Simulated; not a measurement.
Consider the substitution at a C–B bond: `C[B](C)[ZnH]` + `[SH][Cd][Cl]` → `C[S][Cd][Cl]` + `C[BH][ZnH]`.

Computed with an electronic-structure code on PBE0-D4/def2-TZVP structures; ΔE is electronic, products minus reactants. CBS: MP2 limit from def2 TZ/QZ plus the TZ coupled-cluster correction, frozen cores. Functionals use def2-TZVPP. B3LYP here is the variant with VWN-RPA as its local correlation; programs differ in this. HSE06 is defined as in plane-wave codes. def2 core potentials past Kr. For Cd outer-core shells are correlated without core-valence functions, which leaves a few kJ/mol of doubt a bond. Scalar relativity is left out up to krypton. One conformer a species, not always the lowest.

`C[B](C)[ZnH]`:

```xyz
11

C     0.895   -0.119    1.189
B    -0.174   -0.014    0.049
C     0.149    0.850   -1.217
Zn   -1.937   -1.154    0.136
H     0.494   -0.284    2.192
H     1.466   -1.035    0.960
H     1.619    0.702    1.216
H     0.537    0.136   -1.963
H     0.926    1.607   -1.070
H    -0.719    1.309   -1.697
H    -3.257   -1.998    0.205
```

`[SH][Cd][Cl]`:

```xyz
4

S     1.660   -0.401    0.353
Cd   -0.387    0.513   -0.259
Cl   -2.378    1.437   -0.869
H     1.105   -1.550    0.775
```

`C[S][Cd][Cl]`:

```xyz
7

C     0.720    0.765    0.718
S    -0.354    1.102   -0.714
Cd   -1.185   -1.002   -1.245
Cl   -2.020   -3.055   -1.794
H     1.541    0.096    0.464
H     1.138    1.729    1.008
H     0.160    0.365    1.563
```

`C[BH][ZnH]`:

```xyz
8

C    -0.329    0.345   -1.098
B     0.546   -0.300    0.016
Zn    0.167   -0.212    2.067
H    -1.012    1.142   -0.802
H     0.220    0.637   -1.998
H    -0.964   -0.504   -1.415
H     1.478   -0.958   -0.374
H    -0.107   -0.149    3.604
```

| level | ΔE (kcal/mol) | difference from CCSD(T)/CBS |
| --- | --- | --- |
| BLYP-D4 | 16.3 | -1.0 |
| PBE0-D4 | 17.5 | 0.2 |
| r2SCAN0-D4 | 18.0 | 0.7 |
| CAM-B3LYP-D4 | 17.5 | 0.2 |
| revPBE | 16.4 | -0.9 |
| B3LYP | 16.7 | -0.6 |
| HSE06 | 17.4 | 0.1 |
| RPA@PBE/def2-TZVPP | 16.3 | -1.0 |
| HF/def2-TZVPP | 16.0 | -1.3 |
| SCS-MP2/def2-QZVPP | 16.4 | -0.9 |
| CCSD(T)/CBS | 17.3 | 0 |

Largest T1 diagnostic among the species: 0.014.

In def2-TZVPP, CCSD(T) changes the Hartree–Fock value by +1.5 kcal/mol (the triples alone add −0.0 kcal/mol) and MP2 by +1.4 kcal/mol. At CCSD(T), def2-SVP lies +1.1 kcal/mol from the extrapolated value and def2-TZVPP +0.1 kcal/mol.

Wall-clock times of runs on species here (4 to 11 atoms): BLYP-D4/def2-TZVPP single point (4 runs), 0.9 to 3.8 s each on 2 to 4 threads; PBE0-D4/def2-TZVPP single point (4 runs), 1.2 to 6.5 s each on 2 to 4 threads; MP2/def2-QZVPP single point, 4.7 s on 2 threads; CCSD(T)/def2-SVP single point (2 runs), 1 to 13 s each on 2 threads; CCSD(T)/def2-QZVPP single point, 19 s on one NVIDIA H100 GPU, with 2 threads; PBE0-D4/def2-TZVP vibrational analysis (4 runs), 16 s to 3.4 min each on 2 to 4 threads. They ran on Arm Neoverse V1 or Arm Neoverse V2 (where recorded). Some hosts and some GPUs were shared, and the program was a development build.
